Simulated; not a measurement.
Species: the rutherfordium ion Rf2+. Configuration: [Xe] 4f14 5d10 5f14 6s1.75 6p6 7s2 6d0.25 (fractional occupations, a model configuration). All-electron calculation, scalar-relativistic Kohn-Sham, LDA (Slater exchange, Perdew-Zunger correlation), spin-polarised, spherical densities, point nucleus; open shells are filled with parallel spins first (spin-orbit coupling, left out, can overturn this in heavy ions). Program: a radial shooting solver on a logarithmic mesh with Libxc functionals.

Local quantities along the radius. ELF = 1/(1 + alpha^2) is the electron localisation function; alpha = (tau - tau_W)/tau_unif compares the Pauli kinetic energy density with that of the uniform gas (summed over spins). tau is taken from the large components.

```
   r/bohr * ELF (the largest magnitude, 1, reaches the edge; | marks zero)
0.0004819 |                                                      *
0.0006583 |                                                      *
0.0008994 |                                                      *
 0.001229 |                                                      *
 0.001679 |                                                      *
 0.002293 |                                                      *
 0.003133 |                                                      *
 0.004246 |                                                     *
 0.005801 |                                                    *
 0.007925 |                                              *
  0.01083 |                              *
  0.01479 |                  *
  0.02021 |                       *
   0.0276 |                                     *
  0.03771 |                                       *
  0.05152 |                        *
  0.07038 |                    *
  0.09616 |                                    *
   0.1314 |                              *
    0.178 |                  *
   0.2432 |                                     *
   0.3323 |                             *
   0.4539 |                 *
   0.6202 |                                  *
   0.8472 |                           *
    1.157 |                         *
    1.581 |                       *
     2.16 |           *
    2.951 |                     *
    4.032 |                                         *
    5.508 |                             *
    7.525 |*
```

On this mesh the ELF has minima near r = 0.015, 0.060, 0.18, 0.39, 0.99, 2.2 bohr, which separate the shells, and maxima near 0.032 (0.75), 0.11 (0.69), 0.29 (0.69), 0.62 (0.64), 1.3 (0.49), 4.0 (0.76).

The calculation behind this took 0.54 s on one thread of Arm Neoverse N1. The host was shared with other jobs.
